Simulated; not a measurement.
The numbers below are computed, except where a source is named.
Q: Am+, configuration [Rn] 5f7 7s1. Code: a radial shooting solver on a logarithmic mesh with Libxc functionals. Model: Dirac Kohn-Sham, exchange-only LDA, spin-unpolarised, spherical densities, finite nucleus; open shells fill j = l - 1/2 first; Fermi nuclear charge, rms radius 5.9048 fm.

Spin-orbit splittings of the eigenvalues, e(l+1/2) - e(l-1/2), with zeta = 2 splitting/(2l+1) and mean radii in bohr:

| shell | occ. | splitting (eV) | zeta (eV) | <r> j=l-1/2 | <r> j=l+1/2 |
|---|---|---|---|---|---|
| 2p | 6 | 4489 | 2993 | 0.04334 | 0.05399 |
| 3p | 6 | 1043 | 695.3 | 0.1315 | 0.1506 |
| 3d | 10 | 207.9 | 83.18 | 0.1295 | 0.1351 |
| 4p | 6 | 276.5 | 184.4 | 0.3016 | 0.3391 |
| 4d | 10 | 50.34 | 20.14 | 0.3343 | 0.3454 |
| 4f | 14 | 13.48 | 3.852 | 0.3315 | 0.3368 |
| 5p | 6 | 68.39 | 45.60 | 0.6491 | 0.7295 |
| 5d | 10 | ? | ? | 0.8098 | 0.8382 |
| 5f | 7 | 1.138 | 0.3251 | 1.346 | 1.408 |
| 6p | 6 | 10.58 | 7.052 | 1.561 | 1.829 |
| 6d | 0 | 0.5191 | 0.2077 | 3.050 | 3.244 |
| 6f | 0 | 0.002508 | 0.0007165 | 14.16 | 14.24 |
| 7p | 0 | 0.9058 | 0.6039 | 4.708 | 5.411 |

Estimate the 5d splitting.

A: 10.16 eV (zeta = 4.065 eV).

The run behind this took 0.29 s (wall time) on one thread (processor not recorded).
